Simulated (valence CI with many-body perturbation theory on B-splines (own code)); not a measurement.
The numbers below are computed, except where a source is named.
## Ts³⁴⁺: what each term of the Hamiltonian does

Level of theory: relativistic CI+MBPT: five valence electrons over a frozen Dirac-Fock core [Xe] 4f14 5d10, a basis of 7 s, 7 p, 7 d, 7 f, 4 g, 2 h functions for each j, with the one-electron correlation potential Σ1 (screened to all orders), the two-electron term Σ2, the three-electron term Σ3, Breit, model QED; selected single and double excitations, second order for the rest, scaled by the run's own slope (own B-spline code, finite nucleus).

The last digits are not significant, and no measured levels were compared; by estimate large intervals hold to a few tenths of a per cent, small ones and those within an open d or f shell to about a per cent. Core correlation moves these levels by up to 20000 cm⁻¹, and in measured spectra 5 to 20 % of such shifts remained as error; rates that hang on mixing are uncertain with them. Among the levels kept, up to 340 cm⁻¹ of a level comes from second order outside the variational space, and about a tenth of that is noise between levels of different J, which matters for small intervals. The start configuration was taken from a lighter ion of the sequence.

Each rung adds one term. CI alone is the Dirac-Coulomb CI over the frozen core; QED comes last and gives the full result, which names the levels. Energies are above (5f5/2^5) J=5/2 on the same rung, in cm⁻¹.

Levels are named by their leading jj configuration (3d3/2^4 stands for four electrons in 3d with j = 3/2), which in mixed levels can hold well under half, so a name can repeat and another be missing. Letters in brackets count levels of one name in rising energy.

| Level | CI alone | Σ1 | Σ2 | Σ3 | Breit | QED | Full |
| --- | --- | --- | --- | --- | --- | --- | --- |
| (5f5/2^4 5f7/2) J=7/2 [a] | 74257 | +1489 | +1357 | +200 | -2220 | +336 | 75420 |
| (5f5/2^4 5f7/2) J=5/2 [a] | 79978 | +1481 | +1105 | +82 | -2097 | +330 | 80878 |
| (5f5/2^4 5f7/2) J=3/2 [a] | 83158 | +1486 | +1472 | +109 | -2070 | +332 | 84487 |
| (5f5/2^4 5f7/2) J=1/2 | 91463 | +1543 | +1499 | -94 | -2207 | +346 | 92549 |
| (5f5/2^4 5f7/2) J=15/2 | 101816 | +1465 | -1172 | -316 | -3294 | +327 | 98827 |
| (5f5/2^4 5f7/2) J=9/2 [a] | 99902 | +1599 | +468 | +44 | -2698 | +357 | 99672 |
| (5f5/2^4 5f7/2) J=11/2 [a] | 107338 | +1557 | -691 | +18 | -2824 | +348 | 105746 |
| (5f5/2^4 6s) J=7/2 | 76923 | -2841 | +17733 | +913 | +7116 | +8097 | 107941 |
| (5f5/2^4 5f7/2) J=13/2 | 112092 | +1565 | -1473 | -184 | -3127 | +349 | 109222 |
| (5f5/2^4 5f7/2) J=7/2 [b] | 113900 | +1721 | +71 | +76 | -2642 | +383 | 113508 |
| (5f5/2^4 6s) J=9/2 | 90768 | -2858 | +19189 | +647 | +7008 | +8079 | 122834 |
| (5f5/2^4 5f7/2) J=9/2 [b] | 126135 | +1716 | -1242 | +33 | -2757 | +377 | 124262 |
| (5f5/2^4 5f7/2) J=5/2 [b] | 131310 | +1658 | -1044 | +513 | -2250 | +368 | 130555 |
| (5f5/2^4 6s) J=3/2 | 103695 | -2880 | +17189 | +1219 | +7506 | +8077 | 134805 |
| (5f5/2^4 5f7/2) J=11/2 [b] | 139329 | +1727 | -2120 | +335 | -2888 | +383 | 136765 |
| (5f5/2^4 5f7/2) J=3/2 [b] | 141112 | +1601 | -2207 | +890 | -2160 | +358 | 139595 |
| (5f5/2^4 6s) J=5/2 | 108714 | -2859 | +18098 | +1063 | +7381 | +8064 | 140461 |
| (5f5/2^3 5f7/2^2) J=9/2 [a] | 164589 | +2800 | +2467 | +151 | -4243 | +660 | 166424 |
| (5f5/2^3 5f7/2^2) J=5/2 [a] | 167381 | +2936 | +2944 | -4.3 | -4151 | +683 | 169789 |
| (5f5/2^3 5f7/2^2) J=3/2 [a] | 172621 | +2954 | +3417 | +131 | -4187 | +685 | 175621 |
| (5f5/2^3 5f7/2^2) J=7/2 [a] | 175234 | +2792 | +1416 | +181 | -4032 | +631 | 176222 |
| (5f5/2^3 5f7/2^2) J=15/2 [a] | 177196 | +2978 | +1006 | -64 | -5356 | +672 | 176431 |
| (5f5/2^3 5f7/2^2) J=11/2 [a] | 176110 | +3009 | +1448 | +100 | -4816 | +677 | 176527 |
| (5f5/2^3 5f7/2^2) J=1/2 | 175185 | +2910 | +3208 | -35 | -3994 | +653 | 177928 |
| (5f5/2^4 5f7/2) J=7/2 [c] | 182483 | +1929 | -2526 | +511 | -2489 | +442 | 180350 |
| (5f5/2^3 5f7/2^2) J=13/2 [a] | 181003 | +3028 | +776 | +24 | -5120 | +680 | 180391 |
| (5f5/2^3 5f7/2^2) J=17/2 [a] | 187295 | +2947 | -586 | -113 | -5657 | +662 | 184547 |
| (5f5/2^4 6s) J=1/2 | 156672 | -2735 | +16275 | +1126 | +7707 | +8094 | 187138 |
| (5f5/2^3 5f7/2^2) J=5/2 [b] | 186401 | +2807 | +1252 | +113 | -3943 | +636 | 187267 |
| (5f5/2^3 5f7/2^2) J=7/2 [b] | 188811 | +2989 | +1816 | +83 | -4551 | +671 | 189819 |
| (5f5/2^3 5f7/2^2) J=9/2 [b] | 191706 | +2910 | +545 | +117 | -4557 | +667 | 191388 |

The middle columns are the shifts that each term adds.

How does the ionisation energy move along the ladder, and which term matters most?

CI alone 1034.1, + Σ1 1037.2, + Σ2 1042.2, + Σ3 1042.0, + Breit 1041.7, + QED 1041.8 eV. The largest step is Σ2, 5.0 eV.

Cost: the run behind this took 25 min of wall time on one thread of Intel Xeon at 2.3 GHz. The host was shared with other jobs, which can slow a run.
